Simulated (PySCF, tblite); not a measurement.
Isomers of C6H7F2O (doublet state), one GFN2-xTB conformer each. Single-point energies are computed at B3LYP/pcH-1 (PySCF, gas phase, no added dispersion term), electronic only. GFN2-xTB treats the open shell by occupation alone, and not every SCF solution was tested for stability.

```json
{"SMILES": "[H]/[C]=C(\\C)O/C=C(/F)CF", "GFN2-xTB relative energy (kcal/mol)": "37.1"}
{"SMILES": "[CH2]C(=C)O/C=C(/F)CF", "GFN2-xTB relative energy (kcal/mol)": "15.1"}
{"SMILES": "FC(F)OC12C[C](C1)C2", "GFN2-xTB relative energy (kcal/mol)": "32.6"}
{"SMILES": "F[C@@H]1C[C@H](F)[C]2O[C@@H]2C1", "GFN2-xTB relative energy (kcal/mol)": "0.0"}
{"SMILES": "C=C(C)O/[C]=C(/F)CF", "GFN2-xTB relative energy (kcal/mol)": "26.0"}
{"SMILES": "C=C(C)O/C=C(/F)[CH]F", "GFN2-xTB relative energy (kcal/mol)": "3.9"}
```

Conformers: `[H]/[C:1]=[C:2](\[CH3:3])[O:4]/[CH:5]=[C:6](/[F:7])[CH2:8][F:9]` (doublet state) with C1–C2–O4–C5 1°, C2–O4–C5–C6 179°, C5–C6–C8–F9 -82°; `[CH2:1][C:2](=[CH2:3])[O:4]/[CH:5]=[C:6](/[F:7])[CH2:8][F:9]` (doublet state) with H–C1–C2–C3 179° and 1°, C1–C2–O4–C5 -154°, C2–O4–C5–C6 -164°, C5–C6–C8–F9 86°; `[F:1][CH:2]([F:3])[O:4][C:5]12[CH2:6][C:7]([CH2:8]1)[CH2:9]2` (doublet state) with F1–C2–O4–C5 170°, C2–O4–C5–C6 75°; `[F:1][C@@H:2]1[CH2:3][C@H:4]([F:5])[C:6]2[O:7][C@@H:8]2[CH2:9]1` (doublet state) with F1–C2–C3–C4 172°, C2–C3–C4–F5 173°, C3–C4–C6–O7 50°, C4–C6–O7–C8 -114°; `[CH2:1]=[C:2]([CH3:3])[O:4]/[C:5]=[C:6](/[F:7])[CH2:8][F:9]` (doublet state) with C1–C2–O4–C5 0°, C2–O4–C5–C6 -80°, C5–C6–C8–F9 4°; `[CH2:1]=[C:2]([CH3:3])[O:4]/[CH:5]=[C:6](/[F:7])[CH:8][F:9]` (doublet state) with C1–C2–O4–C5 15°, C2–O4–C5–C6 -170°, C5–C6–C8–F9 0°.

**Question.** What does B3LYP/pcH-1 give for the same structures?

**Answer.** 
```tsv
SMILES	B3LYP/pcH-1 E (Eh)	B3LYP/pcH-1 (kcal/mol)	GFN2-xTB (kcal/mol)	point group
C=C(C)O/C=C(/F)[CH]F	-507.68558	0.0	3.9	C1
[CH2]C(=C)O/C=C(/F)CF	-507.67729	5.2	15.1	C1
F[C@@H]1C[C@H](F)[C]2O[C@@H]2C1	-507.67623	5.9	0.0	C1
C=C(C)O/[C]=C(/F)CF	-507.64359	26.3	26.0	C1
[H]/[C]=C(\C)O/C=C(/F)CF	-507.63905	29.2	37.1	C1
FC(F)OC12C[C](C1)C2	-507.62575	37.5	32.6	C1
```

GFN2-xTB puts F[C@@H]1C[C@H](F)[C]2O[C@@H]2C1 lowest instead; measured from each level's own lowest isomer, the values differ by up to 9.9 kcal/mol ([CH2]C(=C)O/C=C(/F)CF: 15.1 against 5.2). As drawn, the highest has a four-membered ring and two fluorines on one carbon, which the lowest lacks. Neighbours under 5.0 kcal/mol apart ([CH2]C(=C)O/C=C(/F)CF and F[C@@H]1C[C@H](F)[C]2O[C@@H]2C1; C=C(C)O/[C]=C(/F)CF and [H]/[C]=C(\C)O/C=C(/F)CF) can change places with a better method, another conformer or zero-point energy.

**Question.** What happens when harmonic zero-point energies from GFN2-xTB frequencies are added?

**Answer.** 
| SMILES | ZPE (kcal/mol) | electronic (kcal/mol) | with ZPE (kcal/mol) |
| --- | --- | --- | --- |
| C=C(C)O/C=C(/F)[CH]F | 71.1 | 0.0 | 0.0 |
| [CH2]C(=C)O/C=C(/F)CF | 70.8 | 5.2 | 4.9 |
| F[C@@H]1C[C@H](F)[C]2O[C@@H]2C1 | 75.2 | 5.9 | 9.9 |
| C=C(C)O/[C]=C(/F)CF | 71.2 | 26.3 | 26.4 |
| [H]/[C]=C(\C)O/C=C(/F)CF | 70.7 | 29.2 | 28.8 |
| FC(F)OC12C[C](C1)C2 | 74.3 | 37.5 | 40.7 |

The zero-point energies span 4.5 kcal/mol. The order is unchanged.

Wall time of the runs with 16 atoms in the input: PySCF (6 runs), 69 s to 3.4 min each. They ran on one thread of various Arm Neoverse and Intel Xeon processors. Each time covers all that its run computed. The hosts were shared with other jobs, which can slow a run.
